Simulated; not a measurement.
Results of a calculation; reference values are marked as such.
Te, configuration [Kr] 4d9.75 5s2 5p4 6p0.25 (fractional occupations, a model configuration).

Code: a radial shooting solver on a logarithmic mesh with Libxc functionals. Model: scalar-relativistic Kohn-Sham, PBE, spin-polarised, spherical densities, finite nucleus; open shells are filled with parallel spins first (spin-orbit coupling, left out, can overturn this in heavy ions); Fermi nuclear charge, rms radius 4.7423 fm.

Energy parts (Ry):
| part | energy |
|---|---|
| total | -13587.81046 |
| kinetic | 14235.80991 |
| electron-nucleus | -32857.01655 |
| Hartree | 5384.15569 |
| exchange-correlation | -350.75952 |

Orbitals (lengths in bohr, moments of r in powers of bohr; <r^-3> diverges for s and p1/2):
orbital  occ.  eigenvalue (Ry)     <r^2>  <r^-3>   <1/r>      <r^4>
1s up       1        -2324.799  0.001048       -   55.57  2.872e-06
1s down     1        -2324.795  0.001048       -   55.57  2.872e-06
2s up       1        -356.7474   0.01694       -   12.72  0.0004927
2s down     1        -356.7399   0.01694       -   12.72  0.0004926
2p up       3        -320.2877   0.01340    5395   12.18  0.0003555
2p down     3        -320.2800   0.01340    5395   12.18  0.0003555
3s up       1        -71.20567    0.1186       -   4.545    0.02141
3s down     1        -71.19945    0.1186       -   4.545    0.02140
3p up       3        -59.35316    0.1189    1021   4.323    0.02254
3p down     3        -59.34604    0.1189    1021   4.323    0.02253
3d up       5        -41.43217    0.1043   140.6   4.088    0.01994
3d down     5        -41.42341    0.1043   140.6   4.088    0.01993
4s up       1        -12.33259    0.6592       -   1.824     0.6416
4s down     1        -12.30590    0.6590       -   1.824     0.6409
4p up       3         -8.65421    0.7660   194.8   1.667     0.8987
4p down     3         -8.62731    0.7653   194.8   1.667     0.8956
4d up       5         -3.29351     1.100   19.72   1.374      2.124
4d down  4.75         -3.26168     1.092   19.80   1.377      2.078
5s up       1         -1.28439     4.780       -  0.6315      35.30
5s down     1         -1.18640     4.773       -  0.6356      35.65
5p up       3         -0.58721     7.547   17.20  0.5014      95.10
5p down     1         -0.48798     7.887   16.95  0.4957      107.2
6p up    0.25         -0.04142     162.8  0.4228  0.1014      42430

The highest occupied level is 6p up at -0.564 eV. The spin density at the nucleus is -1.621 e/bohr^3 (1s -0.247, 2s -0.127, 3s 0.090, 4s 0.098, 5s -1.435).

Cost: the calculation behind this needed 0.49 s of wall time on one thread (processor not recorded).
